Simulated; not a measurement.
A nudged elastic band was laid between two geometries of C2H7IOSi (12 atoms, charge 0, multiplicity 1).

Computed with RKS PBE-D4/def2-SVP.

- movable images: 9
- climbing image: yes
- spring: 5.0 eV/Å²
- optimiser: quadratic models (default)
- start path: through a guess of the saddle point
- force threshold: 0.05 eV/Å
- iteration limit: 26
- end points: relaxed

Image 0:

```xyz
12
Properties=species:S:1:pos:R:3
C -1.322 -0.559 0.792
Si 0.537 -0.289 0.634
I 1.701 -2.484 0.747
C 0.945 0.551 -1.032
O 0.223 1.782 -1.121
H -1.697 -1.232 -0.005
H -1.853 0.414 0.721
H -1.573 -1.011 1.772
H 1.042 0.552 1.773
H 2.027 0.798 -1.065
H 0.757 -0.137 -1.891
H -0.710 1.560 -1.291
```

Image 10:

```xyz
12
Properties=species:S:1:pos:R:3
C -1.349 -0.285 1.060
Si 0.479 -0.247 0.634
I 1.131 -2.512 -0.197
C 0.819 0.890 -0.862
O 0.080 0.462 -1.997
H -1.931 -0.419 0.126
H -1.648 0.679 1.524
H -1.594 -1.106 1.760
H 1.352 0.055 1.823
H 0.468 1.915 -0.607
H 1.918 0.975 -1.053
H 0.352 -0.462 -2.177
```

Problem. Which bonds break or form, and what moves?

Solution. No bond is made or broken. The dihedral I3–Si2–C4–H11 goes from 51 to -69°.

Problem. What energy profile does the band end with?

Solution. The forces met the threshold. The highest image is number 5 of 0 to 10, 8.4 kJ/mol above the first end and 15.9 kJ/mol above the last; the last end lies 7.5 kJ/mol below the first. A vibrational analysis at the climbing image gives one clearly imaginary mode, 82i cm⁻¹: a first-order saddle point.

```tsv
image	path coordinate (Å)	energy (kJ/mol)	dihedral I3–Si2–C4–H11 (°)
0	0.00	0.0	51
1	0.44	0.8	41
2	0.87	3.0	29
3	1.31	5.6	18
4	1.75	7.6	7
5	2.18	8.4	-4
6	2.72	7.1	-18
7	3.25	3.5	-32
8	3.78	-1.2	-45
9	4.32	-5.6	-57
10	4.85	-7.5	-69
```

Problem. What is the geometry of the highest image?

Solution. 
```xyz
12
Properties=species:S:1:pos:R:3
C -1.303 -0.382 0.908
Si 0.559 -0.364 0.634
I 1.360 -2.692 0.250
C 0.965 0.725 -0.910
O -0.199 1.338 -1.456
H -1.829 -0.849 0.051
H -1.662 0.663 1.008
H -1.564 -0.947 1.824
H 1.282 0.119 1.864
H 1.632 1.548 -0.572
H 1.550 0.144 -1.662
H -0.711 0.642 -1.907
```

Problem. What are the harmonic wavenumbers there?

Solution. 82i, 128, 138, 155, 173, 300, 327, 362, 588, 627, 665, 726, 745, 822, 854, 1035, 1116, 1208, 1233, 1337, 1366, 1380, 1396, 2148, 2928, 2979, 3009, 3080, 3093, 3707 cm⁻¹.

Time of the run: 3.9 min on 2 threads of Intel(R) Xeon(R) Platinum 8259CL CPU @ 2.50GHz (Skylake/Cascade Lake), on a shared host, peak memory 0.2 GiB.
